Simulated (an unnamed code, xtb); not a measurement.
# Ranking isomers of C3H10SeSi

4 gas-phase structures of C3H10SeSi, from a drawn sample of its isomers (lower ones may exist). Each was relaxed with GFN2-xTB; where two conformers were screened, the lower at r2SCAN-D4/def2-SVP is listed:

A. `C[Se]CC[SiH3]`, a singlet
B. `CCC[SiH2][SeH]`, a singlet
C. `CC[SiH2][Se]C`, a singlet
D. `CC(C)[Se][SiH3]`, a singlet

Q: Which do you expect lowest at r2SCAN-D4/def2-SVP, and how would the others follow?

A: Calculated order at r2SCAN-D4/def2-SVP: B (0.0), C (11.2), D (33.9), A (113.5) kJ/mol.

Energies above the lowest of each column, in kJ/mol; the last columns are at B3LYP-D3(BJ)/def2-SVP geometries and were run for some of them only (a dash: not run or not comparable):

| structure | GFN2-xTB | HF/STO-3G | r2SCAN-D4/def2-SVP | B3LYP-D3(BJ)/def2-SVP | CCSD(T)/def2-SVP + ΔMP2/def2-TZVPP |
| --- | --- | --- | --- | --- | --- |
| B | 10.9 | 12.2 | 0.0 | 0.0 | 0.0 |
| C | 34.0 | 0.0 | 11.2 | 12.6 | 7.0 |
| D | 0.0 | 40.3 | 33.9 | 34.7 | 30.2 |
| A | 111.6 | 104.1 | 113.5 | – | – |

CCSD(T)/def2-SVP + ΔMP2/def2-TZVPP puts B lowest of those it was run on; GFN2-xTB picks D, HF/STO-3G picks C. Flexible structures stand in one conformer each, not always the lowest. Frequencies (GFN2-xTB) were run for B, C, D alone. The ΔMP2 step shifts differences by up to 14.5 kJ/mol, which makes them less sure. ΔMP2 is the change of the MP2 energy from the smaller to the larger basis.

Over these structures GFN2-xTB departs from r2SCAN-D4/def2-SVP by 17.4 kJ/mol on average once a common shift is removed. The r2SCAN-D4/def2-SVP energy: about 2 s on a shared host. (unnamed code, xtb 6.7.1.)

Hardware for the timed runs behind this: 4 threads of Arm Neoverse V1. The machines were shared, and the unnamed code was a development build.
